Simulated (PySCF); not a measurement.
**Which functional comes closest?**

Molecule: SMILES CC(C)(C)S(=O)(=O)O, C4H10O3S.

Geometry:
```json
{"atom": "C1", "x (Å)": "-0.029", "y (Å)": "0.487", "z (Å)": "1.206"}
{"atom": "C2", "x (Å)": "-0.284", "y (Å)": "0.165", "z (Å)": "-0.260"}
{"atom": "C3", "x (Å)": "-1.627", "y (Å)": "-0.535", "z (Å)": "-0.459"}
{"atom": "C4", "x (Å)": "-0.148", "y (Å)": "1.388", "z (Å)": "-1.157"}
{"atom": "S5", "x (Å)": "0.959", "y (Å)": "-1.057", "z (Å)": "-0.791"}
{"atom": "O6", "x (Å)": "0.996", "y (Å)": "-2.161", "z (Å)": "0.160"}
{"atom": "O7", "x (Å)": "0.809", "y (Å)": "-1.290", "z (Å)": "-2.212"}
{"atom": "O8", "x (Å)": "2.353", "y (Å)": "-0.231", "z (Å)": "-0.586"}
{"atom": "H9", "x (Å)": "-0.795", "y (Å)": "1.195", "z (Å)": "1.556"}
{"atom": "H10", "x (Å)": "-0.081", "y (Å)": "-0.419", "z (Å)": "1.825"}
{"atom": "H11", "x (Å)": "0.955", "y (Å)": "0.958", "z (Å)": "1.344"}
{"atom": "H12", "x (Å)": "-2.435", "y (Å)": "0.147", "z (Å)": "-0.153"}
{"atom": "H13", "x (Å)": "-1.778", "y (Å)": "-0.806", "z (Å)": "-1.513"}
{"atom": "H14", "x (Å)": "-1.693", "y (Å)": "-1.448", "z (Å)": "0.151"}
{"atom": "H15", "x (Å)": "-0.918", "y (Å)": "2.123", "z (Å)": "-0.879"}
{"atom": "H16", "x (Å)": "0.839", "y (Å)": "1.859", "z (Å)": "-1.044"}
{"atom": "H17", "x (Å)": "-0.287", "y (Å)": "1.118", "z (Å)": "-2.213"}
{"atom": "H18", "x (Å)": "2.819", "y (Å)": "-0.664", "z (Å)": "0.146"}
```

Geometry PBE0-D3(BJ)/def2-SVP throughout; GIAO in PySCF 2.14.0 with density-fitted response routines, gas phase, one conformer, non-relativistic; equivalent atoms averaged; basis pcSseg-1.

Reference values (measured; solution, not stated per compound (mostly CDCl3 or CCl4); Pretsch, Buehlmann, Badertscher, Structure Determination of Organic Compounds, 4th ed. (2009)): δ(C2) = 55.9 ppm, δ(C1/C3/C4) = 25.0 ppm. Computed shifts are taken against TMS, calculated as an isolated molecule at each level.

**Question.** How do the functionals HF, PBE, BLYP, BP86, KT3, B3LYP, PBE0, WP04, BHandHLYP perform against the reference? Times are CPU seconds on shared hosts with different chips, so compare them loosely; the GGAs took longer than the global hybrids here, which isn't the general rule, and the cause wasn't traced.

**Answer.** 
| functional | kind | C2 | C1/C3/C4 | mean abs. error C | core-s |
| --- | --- | --- | --- | --- | --- |
| HF | Hartree–Fock | 55.1 | 22.0 | 1.9 | 15 |
| PBE | GGA | 68.6 | 25.9 | 6.8 | 40 |
| BLYP | GGA | 70.9 | 26.5 | 8.3 | 38 |
| BP86 | GGA | 69.7 | 26.1 | 7.5 | 39 |
| KT3 | GGA | 65.1 | 25.0 | 4.6 | 40 |
| B3LYP | global hybrid | 68.2 | 25.4 | 6.4 | 28 |
| PBE0 | global hybrid | 65.3 | 24.7 | 4.8 | 26 |
| WP04 | global hybrid | 73.3 | 25.2 | 8.8 | 28 |
| BHandHLYP | global hybrid | 63.8 | 24.1 | 4.4 | 24 |

For $^{13}$C the closest is HF (1.9 ppm) and the furthest WP04 (8.8 ppm). One molecule is a small sample, and vibrational and solvent effects are absent from the calculation.
